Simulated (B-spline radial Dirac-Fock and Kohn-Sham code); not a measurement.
## Photoemission from Og at 12000 eV, detector at θ = 30°, φ = 0°

System: the Og atom, [Rn] 5f14 6d10 7s2 7p6 (predicted ground configuration). These are calculated numbers from an atomic code on a B-spline grid; the model is Dirac-Hartree-Slater photoionisation with a Latter tail; cross sections with all multipoles, angular parameters from the dipole term and its interference with E2. Thresholds are orbital energies of the model. For linearly polarised light dσ/dΩ = σ/(4π) [1 + β P₂(cos θ) + (δ + γ cos²θ) sin θ cos φ], with θ from the polarisation vector and φ the angle between the beam and the projection of the electron momentum on the plane normal to the polarisation. The dipole factor is 1 + βP₂ and the non-dipole term is the rest of the bracket. Open shells are filled statistically over j.

Input file task.json (cfg lists n, l and occupation; rrms is the nuclear radius in fm):

```json
{"items": [{
  "Z": 118,
  "q": 0,
  "cfg": [[1, 0, 2], [2, 0, 2], [2, 1, 6], [3, 0, 2], [3, 1, 6], [3, 2, 10], [4, 0, 2], [4, 1, 6], [4, 2, 10], [4, 3, 14], [5, 0, 2], [5, 1, 6], [5, 2, 10], [5, 3, 14], [6, 0, 2], [6, 1, 6], [6, 2, 10], [7, 0, 2], [7, 1, 6]],
  "A": 295,
  "rrms": 6.1352,
  "do": "xps",
  "hv": [86.2, 101.0, 102.0, 103.0, 107.0, 150, 190.0, 200, 274.0, 329.0, 374.0, 593.0, 621.0, 1010.0, 1160.0, 1486.9, 1620.0, 2000, 2460.0, 2640.0, 2860.0, 2984.4, 4360.0, 4920.0, 5414.7, 6000, 6470.0, 12000, 12300.0]
}]}
```

Launch: `python xray2_run.py task.json out`

```
subshell  threshold (eV)  σ (kb)     β      γ       δ  dipole factor  non-dipole term  dσ/dΩ (kb/sr)
   3p3/2          8565.1    18.5  1.12   0.05   0.018          1.698           +0.029           2.54
   3d3/2          7737.1    21.9  1.03  -0.15   0.123          1.642           +0.004           2.87
   3d5/2          7159.6    26.4  1.25   0.23   0.102          1.780           +0.138           4.03
      4s          3755.0    1.53  0.99   1.26  -0.019          1.619           +0.463          0.254
   4p1/2          3503.4    1.93  1.61   0.28  -0.060          2.004           +0.074          0.319
   4p3/2          2441.7    5.41  1.50  -0.02   0.022          1.938           +0.003          0.836
   4d3/2          2031.9    4.92  1.37   0.49   0.135          1.858           +0.250          0.825
   4d5/2          1871.0    6.00  1.36   0.83   0.105          1.852           +0.364           1.06
   4f5/2          1334.6    1.64  1.00   1.56   0.328          1.628           +0.750          0.310
   4f7/2          1286.1    1.89  0.94   1.63   0.337          1.586           +0.781          0.355
      5s          1046.9   0.514  1.07   0.96  -0.025          1.667           +0.346         0.0824
   5p1/2           927.8   0.633  1.69   0.12  -0.050          2.054           +0.021          0.105
   5p3/2           610.0    1.61  1.56   0.02   0.027          1.977           +0.023          0.256
   5d3/2           431.2    1.28  1.43   0.62   0.129          1.894           +0.295          0.224
   5d5/2           387.9    1.55  1.37   0.94   0.102          1.858           +0.404          0.279
   5f5/2           172.1   0.382  1.00   1.59   0.316          1.623           +0.755         0.0722
   5f7/2           161.8   0.437  0.92   1.66   0.326          1.576           +0.785         0.0822
      6s           229.4   0.144  1.09   0.87  -0.027          1.681           +0.315         0.0229
   6p1/2           181.9   0.166  1.70   0.10  -0.047          2.065           +0.013         0.0274
   6p3/2           104.3   0.372  1.58   0.04   0.029          1.987           +0.029         0.0596
   6d3/2           45.33   0.225  1.44   0.64   0.128          1.902           +0.305         0.0395
   6d5/2           37.85   0.260  1.37   0.96   0.101          1.858           +0.412         0.0470
      7s           30.85  0.0273  1.09   0.86  -0.027          1.684           +0.307        0.00433
   7p1/2           17.89  0.0254  1.71   0.09  -0.046          2.067           +0.012        0.00421
   7p3/2            7.63  0.0396  1.58   0.04   0.029          1.989           +0.030        0.00637
```
